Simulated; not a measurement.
Species: the iodine ion I3+. Configuration: [Kr] 4d10 5s2 5p2.

Calculated with a radial shooting solver on a logarithmic mesh with Libxc functionals: scalar-relativistic Kohn-Sham, MS2 meta-GGA, spin-polarised, spherical densities, finite nucleus; open shells are filled with parallel spins first (spin-orbit coupling, left out, can overturn this in heavy ions); meta-GGA in the generalised Kohn-Sham scheme; Fermi nuclear charge, rms radius 4.75 fm.

Energy parts (hartree):
| part | energy |
|---|---|
| total | -7113.86019 |
| kinetic | 7467.19494 |
| electron-nucleus | -17153.99036 |
| Hartree | 2752.70324 |
| exchange-correlation | -179.76801 |

Orbitals (lengths in bohr, moments of r in powers of bohr; <r^-3> diverges for s and p1/2; r(90%) holds 90 % of the orbital's charge):
orbital  occ.  eigenvalue (hartree)      <r>   <1/r>  <r^-3>  r(90%)
1s up       1             -1214.549  0.02721   56.85       -  0.0489
1s down     1             -1214.545  0.02721   56.85       -  0.0489
2s up       1             -188.9230   0.1171   13.04       -   0.181
2s down     1             -188.9224   0.1171   13.04       -   0.181
2p up       3             -169.5003   0.1025   12.45    5768   0.167
2p down     3             -169.4979   0.1025   12.45    5768   0.167
3s up       1             -39.27262   0.3133   4.679       -   0.460
3s down     1             -39.27058   0.3133   4.679       -   0.460
3p up       3             -32.93621   0.3117   4.441    1103   0.467
3p down     3             -32.93324   0.3117   4.441    1103   0.467
3d up       5             -23.51327   0.2887   4.197   151.7   0.453
3d down     5             -23.50990   0.2887   4.197   151.7   0.453
4s up       1              -7.93942   0.7395   1.879       -    1.06
4s down     1              -7.93603   0.7400   1.877       -    1.06
4p up       3              -5.94738   0.7907   1.724   212.4    1.15
4p down     3              -5.94406   0.7906   1.723   212.0    1.15
4d up       5              -3.04469   0.9169   1.445   22.35    1.40
4d down     5              -3.03483   0.9127   1.449   22.47    1.39
5s up       1              -1.74612    1.850  0.6978       -    2.64
5s down     1              -1.65674    1.835  0.7072       -    2.63
5p up       2              -1.29897    2.107  0.6062   27.06    3.03
5p down     0              -1.21014    2.119  0.6050   27.16    3.06

The highest occupied level is 5p up at -35.347 eV. The electron density at the nucleus is 2.57e+05 e/bohr^3 (large components only). Spin moment in Bohr magnetons: 2. For comparison, the ionisation energy in NIST's Atomic Spectra Database is 40.36 eV (measured). In exact Kohn-Sham theory the highest level is minus the ionisation energy, but local and semilocal functionals leave it too shallow, through self-interaction and a potential that decays too fast; potentials with the right tail come closer. Summed over all electrons, <r^2> = 34.79 bohr^2, which gives a Langevin (diamagnetic) susceptibility term of -27.6 x 10^-6 cm^3/mol. The density falls to 0.001 e/bohr^3 at r = 3.64 bohr.

Cost: the run behind this took 0.23 s of wall time on one thread (processor not recorded).
